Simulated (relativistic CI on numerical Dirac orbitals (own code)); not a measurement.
**Radial parameters of No LVIII**

Computed by Dirac-Coulomb-Breit CI, KLI orbitals optimised for each configuration, a model potential for QED, unscaled Slater integrals (own radial code, finite nucleus).

Slater integrals F^k, G^k are unscaled and averaged over j, outside the closed core [Ar] 3d10; ζ comes from projecting the Hamiltonian with its Breit term on Σ l·s of the shell.

- 4s²4p⁶4d⁹: ζ(4d) = 301630 cm⁻¹; <r>(4d) = 0.2727, <r^2>(4d) = 0.08523 (bohr units).
- 4s²4p⁶4d⁸4f: F^2(4d,4d) = 364420, F^4(4d,4d) = 248070, ζ(4d) = 301360, F^2(4d,4f) = 368950, F^4(4d,4f) = 238850, G^1(4d,4f) = 358060, G^3(4d,4f) = 252810, G^5(4d,4f) = 187560, ζ(4f) = 65675 cm⁻¹; <r>(4d) = 0.2728, <r^2>(4d) = 0.08533, <r>(4f) = 0.2503, <r^2>(4f) = 0.07075 (bohr units).
- 4s²4p⁵4d¹⁰: ζ(4p) = 2.6911e+06 cm⁻¹; <r>(4p) = 0.2701, <r^2>(4p) = 0.08311 (bohr units).

Task: Give the Racah parameters of the d shell in 4s²4p⁶4d⁸4f.

Result: B = F²/49 − 5F⁴/441 = 4625 cm⁻¹ and C = 35F⁴/441 = 19688 cm⁻¹.

Averages of the first 10 configurations, taken without configuration mixing, which lowers the lowest level and can move excited configurations by several eV; other configurations of the list can lie among them:

```
Configuration  Parity  States  Average energy above the lowest level (eV)
    4s²4p⁶4d⁹    even      10                                        39.5
  4s²4p⁶4d⁸4f     odd     630                                       433.2
   4s²4p⁵4d¹⁰     odd       6                                       573.0
  4s²4p⁵4d⁹4f    even     840                                       962.9
    4s4p⁶4d¹⁰    even       2                                      1109.7
   4s4p⁶4d⁹4f     odd     280                                      1499.9
  4s²4p⁶4d⁸5s    even      90                                      1101.5
4s²4p⁶4d⁷4f5s     odd    3360                                      1494.4
  4s²4p⁶4d⁸5p     odd     270                                      1334.6
  4s²4p⁶4d⁸5d    even     450                                      1568.4
```

The run behind this took 0.95 s (wall time) on one thread of Intel Xeon Platinum 8375C (Ice Lake). The host was shared with other jobs.
